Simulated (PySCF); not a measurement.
Molecule: `C[Se@@](=O)CC#N`, C3H5NOSe.

Bonds (- single, = double, # triple, : aromatic): C1-Se2, Se2=O3, Se2-C4, C4-C5, C5#N6. C1 carries H7, H8, H9; C4 carries H10, H11. Stereochemistry as in C[Se@@](=O)CC#N. H11 is pro-R; H10 is pro-S.

Frames of a GFN2-xTB Langevin trajectory at 600 K; GIAO PBE0/pcSseg-1 shieldings in PySCF, gas phase, non-relativistic; equivalent atoms averaged within each frame.

Referencing at the same level of theory: ¹³C (σ = 186.93 ppm), ¹H (σ = 31.72 ppm) against TMS; ⁷⁷Se (σ = 1758.31 ppm) against Me2Se; H2O for ¹⁷O (σ = 336.08 ppm); NH3 for ¹⁵N (σ = 267.73 ppm). The references are static minima.

**Question.** How do the shifts (ppm) fluctuate along the trajectory?

**Answer.** 
```
         time (fs)     C5    C1    C4  Se2     O3     N6   H10  H7/H8/H9   H11
               250  121.7  48.2  46.9  944  189.3  350.8  4.03      4.02  3.90
               425  115.7  37.2  43.5  924  148.2  326.2  3.03      1.68  3.37
               625  115.4  42.2  31.2  893  147.2  310.9  4.17      1.58  1.08
               800  121.0  31.2  60.7  926  183.3  328.8  3.21      3.11  5.98
              1000  120.3  46.0  38.0  912  188.0  323.5  3.69      2.06  2.56
    mean of frames  118.8  41.0  44.1  920  171.2  328.0  3.63      2.49  3.38
standard deviation    3.0   6.9  11.1   19   21.6   14.5  0.50      1.05  1.80
```

5 frames give an uncertainty of the mean of about the standard deviation over 2.2 at best, since frames this close in time may not be independent; classical motion lacks zero-point vibration, and the reference would need the same averaging.

Cost: 5 timed runs behind this (PBE0/pcSseg-1 NMR shielding; inputs of 11 atoms) needed 23 to 30 s of wall time each (median 23 s), on one thread of Arm Neoverse N1. The hosts were shared with other jobs, which can slow a run.
